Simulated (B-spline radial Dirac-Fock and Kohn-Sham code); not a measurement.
Run log: Cf

ΔSCF core binding energies without Breit or QED terms, calculated with a radial B-spline solver. Keys: rel is the Hamiltonian (dirac, or spin-free x2c and nr, where L3 and M5 stand for the whole 2p and 3d shells), method is hf or an exchange,correlation pair (spin-unpolarised, also for the hole states), nuc the nuclear model, radius_factor scales its radius, rmax is the box in bohr, h the logarithmic mesh step, order the B-spline order, points the quadrature points per cell, c_factor scales the speed of light, and damp, ndamp, maxit and tol steer the iteration. The run stops when the commutator error falls below 10·tol·max(1, Z/10), or the numerical noise floor, and the energy has settled to about 1e-8 Ha; the virial ratio is −V/T.

Input (task.json):

```json
{"items": [{"Z": 98, "q": 0, "cfg": [[1, 0, 2], [2, 0, 2], [2, 1, 6], [3, 0, 2], [3, 1, 6], [3, 2, 10], [4, 0, 2], [4, 1, 6], [4, 2, 10], [4, 3, 14], [5, 0, 2], [5, 1, 6], [5, 2, 10], [5, 3, 10], [6, 0, 2], [6, 1, 6], [7, 0, 2]], "A": 251, "rrms": 5.8435, "do": "settings", "holes": ["K", "L3", "M5"],
  "settings": [{"rel": "dirac", "method": "hf", "nuc": "fermi", "radius_factor": 1.0, "rmax": 45.0, "h": 0.3, "order": 8, "points": 10, "c_factor": 0.6308, "maxit": 55, "damp": 0.5, "ndamp": 3, "tol": 1e-08}]}]}
```

Command: `python xray2_run.py task.json out`

Ground-state iterations:

```
iter   energy (Ha)        error
   1   -35416.04920570  3.12e+01
   2   -35417.32733179  1.60e+00
   3   -35466.77796011  6.73e-01
   4   -35470.71297494  3.20e-01
   5   -35460.29909539  3.79e-01
   6   -35466.80230302  3.90e-01
   7   -35469.90038508  1.94e-01
   8   -35470.82139559  8.93e-02
   9   -35471.04867849  3.71e-02
  10   -35471.10233609  1.65e-02
  11   -35471.11486666  3.27e-03
  12   -35471.11560953  4.49e-04
  13   -35471.11563029  8.54e-05
  14   -35471.11563145  3.72e-05
  15   -35471.11563150  4.03e-06
  16   -35471.11563150  7.23e-07
```

The ground state converged in 16 iterations, with total energy -35471.11563 Ha, virial ratio 1.22608 and highest orbital energy -4.12 eV. ΔSCF binding energies: K (1s) 65873.0 eV, L3 (2p3/2) 20534.5 eV, M5 (3d5/2) 4092.6 eV.

Q: One setting is unsound. Which, and why?

A: c_factor makes c so small that Zα exceeds 1, so any numbers that come out have no meaning. With the default settings (Dirac Hartree-Fock): The ground state converged in 11 iterations, with total energy -33059.37724 Ha, virial ratio 1.78841 and highest orbital energy -5.41 eV. ΔSCF binding energies: K (1s) 135861.2 eV, L3 (2p3/2) 19982.0 eV, M5 (3d5/2) 4260.7 eV.
